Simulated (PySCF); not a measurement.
The multiplicity was assumed; other spin states weren't computed.

B3LYP has the VWN-RPA correlation part, as in Gaussian. 

```xyz
4

Al     1.9270    -0.0027     0.0100
N      0.0009     0.6289     0.0004
Al    -1.9271     0.0027    -0.0100
N     -0.0009    -0.6290    -0.0004
```

Charge 0, multiplicity 1.

Problem. Give the Mulliken and meta-Löwdin atomic charges from B3LYP-D3(BJ)/def2-SVP // PBE0-D3(BJ)/def2-SVP in PySCF 2.14.0.

Solution. 
```csv
atom,Mulliken (e),meta-Löwdin (e)
Al1,0.28,0.24
N2,-0.28,-0.24
Al3,0.28,0.24
N4,-0.28,-0.24
```
